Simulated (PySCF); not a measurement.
Orbital gap (eV) of eight silicon and germanium compounds: PBE beside ωB97X, computed with PySCF for isolated molecules in the bases named; differences from unrounded values. The eight are the first of their class met in an unordered collection, after screening for sound electronic states; none was chosen by its value. Each molecule has one DFT geometry for both levels.

```json
[
 {"molecule": "CH₇ClOSi₃, SMILES O[C@H]1[SiH2][Si@@H](Cl)[SiH2]1", "basis": "def2-TZVP", "ωB97X": "10.30"},
 {"molecule": "Ge(H)(F)2(OMe) (CH4F2GeO), SMILES C[O][GeH]([F])[F]", "basis": "def2-TZVP", "ωB97X": "13.45"},
 {"molecule": "C3H6N2Si, SMILES C1=NC[SiH2]N=C1", "basis": "def2-TZVP", "ωB97X": "8.87"},
 {"molecule": "Ge(H)(Cl)2(vinyl) (C2H4Cl2Ge), SMILES C=[CH][GeH]([Cl])[Cl]", "basis": "def2-TZVP", "ωB97X": "11.91"},
 {"molecule": "H7NO2Si2, SMILES N[SiH2]O[SiH2]O", "basis": "def2-TZVP", "ωB97X": "12.70"},
 {"molecule": "C3H9NSi, SMILES [SiH3][C@H]1CCN1", "basis": "def2-TZVP", "ωB97X": "11.56"},
 {"molecule": "GeFCl3, SMILES [F][Ge]([Cl])([Cl])[Cl]", "basis": "def2-TZVP", "ωB97X": "12.03"},
 {"molecule": "C₂H₈O₂Si, SMILES C[Si@H](OC)O", "basis": "def2-TZVP", "ωB97X": "13.42"}
]
```

### Question
Estimate the PBE values and say how PBE differs from ωB97X over the set. (Estimate from the structure and the level; the computed values follow.)

### Answer

```tsv
molecule	PBE	difference
CH₇ClOSi₃, SMILES O[C@H]1[SiH2][Si@@H](Cl)[SiH2]1	4.15	-6.15
Ge(H)(F)2(OMe) (CH4F2GeO), SMILES C[O][GeH]([F])[F]	6.01	-7.44
C3H6N2Si, SMILES C1=NC[SiH2]N=C1	1.96	-6.90
Ge(H)(Cl)2(vinyl) (C2H4Cl2Ge), SMILES C=[CH][GeH]([Cl])[Cl]	5.18	-6.73
H7NO2Si2, SMILES N[SiH2]O[SiH2]O	5.89	-6.82
C3H9NSi, SMILES [SiH3][C@H]1CCN1	5.00	-6.56
GeFCl3, SMILES [F][Ge]([Cl])([Cl])[Cl]	4.96	-7.07
C₂H₈O₂Si, SMILES C[Si@H](OC)O	6.46	-6.96
```
PBE lies below ωB97X in 8 and above it in 0 of the eight; the mean signed difference is -6.83 and the largest -7.44 eV.
